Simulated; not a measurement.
Compare A (`NC(F)[SiH3]`) with its isomer B (`N[SiH2]CF`).

Computed with an electronic-structure code on PBE0-D4/def2-TZVP structures; ΔE is electronic, products minus reactants. CCSD(T)/CBS adds triple-zeta CCSD(T) − MP2 to the extrapolated MP2 energy (def2 sets, frozen cores). Functionals use def2-TZVPP. B3LYP here is the variant with VWN-RPA as its local correlation; programs differ in this. Each species was taken in one conformer, which may not be the lowest.

Problem. Which isomer does CCSD(T)/CBS put lower? Give the gap. (Estimate.)

Solution. Computed: B, by 83.6 kJ/mol.

Problem. Give E(B) − E(A) in kJ/mol with BLYP-D4, B3LYP, r2SCAN-D4, CCSD(T)/def2-SVP, B3LYP-D4, HF/def2-TZVPP, PBE0-D4. (Estimate.)

Solution. Computed: BLYP-D4 -73.7, B3LYP -78.9, r2SCAN-D4 -77.5, CCSD(T)/def2-SVP -55.8, B3LYP-D4 -78.6, HF/def2-TZVPP -88.8, PBE0-D4 -75.1. None reverses the order clearly.

Problem. Does the order hold for the free energy at 298.15 K (harmonic terms from PBE0-D4)? (An estimate is asked.)

Solution. The calculation gave: Yes: G(B) − G(A) = -84.4 kJ/mol, for one conformer each.

Largest T1 diagnostic: 0.012.

Leaving LDA and LC-ωPBE aside and taking each functional with its dispersion term where it has one, the values, not all of them listed here, spread over 15.7 kJ/mol, from BHLYP-D4 to revPBE-D4. LDA lies +6.6 kJ/mol from PBE without D4. From BLYP to BHLYP (50 % exact exchange), in def2-TZVPP and without D4, E(B) − E(A) moves by −10.0 kJ/mol.

Wall times of runs on species here (10 atoms): revPBE-D4/def2-TZVPP single point (2 runs), 2.1 to 2.6 s each; BHLYP-D4/def2-TZVPP single point (2 runs), 3.2 to 3.7 s each; B3LYP-D4/def2-TZVPP single point (2 runs), 4.8 to 6 s each; PBE0-D4/def2-TZVP vibrational analysis (2 runs), 2.2 to 2.5 min each. They ran on 2 threads of Arm Neoverse V1 or Arm Neoverse V2. The hosts were shared, so the times are rough. The program was a development build.
